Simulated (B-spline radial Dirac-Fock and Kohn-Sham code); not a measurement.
**Radiative decay of the L2 hole in Cf⁵⁺**

System: Cf⁵⁺ in the configuration [Rn] 5f7.

Model: independent-particle radiative and Coulomb Auger rates from relativistic LDA hole-state orbitals, with Dirac-Fock energies. Program: a radial atomic solver.

| line | multipole | energy (eV) | rate (s⁻¹) | share (%) |
| --- | --- | --- | --- | --- |
| L2-M1 | E1 | 18338.0 | 1.87e+14 | 2.12 |
| L2-M3 | E2 | 19980.4 | 1.08e+13 | 0.122 |
| L2-M4 | E1 | 20620.6 | 6.63e+15 | 75.0 |
| L2-N1 | E1 | 23285.8 | 5.25e+13 | 0.594 |
| L2-N3 | E2 | 23810.0 | 3.41e+12 | 0.0386 |
| L2-N4 | E1 | 24111.0 | 1.57e+15 | 17.8 |
| L2-N6 | E2 | 24568.9 | 1.16e+13 | 0.132 |
| L2-O1 | E1 | 24686.2 | 1.45e+13 | 0.164 |
| L2-O4 | E1 | 24969.5 | 3.45e+14 | 3.90 |
| L2-P1 | E1 | 25057.1 | 3.27e+12 | 0.0370 |

The listed lines hold 99.9 % of the radiative rate. The radiative width is 5.81 eV in the length form and 5.97 eV in the velocity form; the two differ because the transition energies are not eigenvalue differences of the potential that gave the orbitals.

Values without a named source are computed, but for edge energies of neutral atoms, which are taken from tables.
